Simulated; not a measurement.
Trend from Rf to Hs: ionisation energy by Delta-SCF between NIST ground configurations, and size. All-electron calculation, scalar-relativistic Kohn-Sham, PBEsol, spin-unpolarised, spherical densities, finite nucleus; Fermi nuclear charge, rms radius of each element as measured or else 0.836 A^(1/3) + 0.57 fm. Program: a radial shooting solver on a logarithmic mesh with Libxc functionals.

species      configuration  configuration of the ion  IE (eV)  NIST (eV)       kind  -e(HOMO) (eV)  outermost  <r> outermost (bohr)
Rf       [Rn] 5f14 6d2 7s2         [Rn] 5f14 6d1 7s2    5.649       6.02     theory     2.174 (6d)         7s                  3.27
Db       [Rn] 5f14 6d3 7s2         [Rn] 5f14 6d2 7s2    6.687        6.8     theory     2.959 (6d)         7s                  3.12
Sg       [Rn] 5f14 6d4 7s2         [Rn] 5f14 6d3 7s2    7.676        7.8  semi-emp.     3.717 (6d)         7s                  2.99
Bh       [Rn] 5f14 6d5 7s2         [Rn] 5f14 6d4 7s2    8.635        7.7  semi-emp.     4.462 (6d)         7s                  2.88
Hs       [Rn] 5f14 6d6 7s2         [Rn] 5f14 6d5 7s2    9.575        7.6  semi-emp.     5.199 (6d)         7s                  2.78

Reference values: NIST Atomic Spectra Database (exp. = measured, semi-emp. = semi-empirical, theory = theoretical value adopted there). Spin polarisation and multiplet splitting are left out, so open shells lie too high by an amount that depends on their filling. Spin-orbit splitting is averaged out at the scalar-relativistic level.

Beside tabulated values, note that spin-unpolarised runs miss the spin-polarisation part of the exchange energy of open shells, and scalar-relativistic runs lack spin-orbit coupling.

Timing: 10 timed runs behind this needed 0.18 to 0.19 s of wall time each (median 0.19 s), on one thread (processor not recorded).
